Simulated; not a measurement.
Species: Cm45+. Configuration: [Kr] 4d10 4f5 (the NIST ground configuration). Calculated with a radial shooting solver on a logarithmic mesh with Libxc functionals: scalar-relativistic Kohn-Sham, Wu-Cohen GGA, spin-polarised, spherical densities, finite nucleus; open shells are filled with parallel spins first (spin-orbit coupling, left out, can overturn this in heavy ions); Fermi nuclear charge, rms radius 5.8153 fm.

Unscreened Slater integrals over Kohn-Sham orbitals (cm^-1). They are taken over the spin-up orbitals.

| integral | value |
|---|---|
| F0(4f,4f) | 691460 |
| F2(4f,4f) | 370350 |
| F4(4f,4f) | 242770 |
| F6(4f,4f) | 177990 |
| F0(4f,4d) | 657140 |
| F2(4f,4d) | 327360 |
| F4(4f,4d) | 212550 |
| G1(4f,4d) | 332920 |
| G3(4f,4d) | 230790 |
| G5(4f,4d) | 169910 |
| F0(4f,4p) | 659630 |
| F2(4f,4p) | 332980 |
| G2(4f,4p) | 263100 |
| G4(4f,4p) | 193530 |
| F0(4f,4s) | 683520 |
| G3(4f,4s) | 244320 |
| F0(4d,4d) | 638680 |
| F2(4d,4d) | 325290 |
| F4(4d,4d) | 221270 |
| F0(4d,4p) | 640170 |
| F2(4d,4p) | 327720 |
| G1(4d,4p) | 409030 |
| G3(4d,4p) | 261410 |
| F0(4d,4s) | 659850 |
| G2(4d,4s) | 328560 |
| F0(4p,4p) | 643410 |
| F2(4p,4p) | 334590 |
| F0(4p,4s) | 662880 |
| G1(4p,4s) | 442150 |
| F0(4s,4s) | 685230 |

Derived for the open shells (J is the average intra-shell exchange parameter used in DFT+U). 4f: F4/F2 = 0.656, F6/F2 = 0.481, J = (286 F2 + 195 F4 + 250 F6)/6435 = 30730 cm^-1.

The run behind this needed 0.2 s on one thread of AMD EPYC 7R43. The host was shared, so the time is rough.
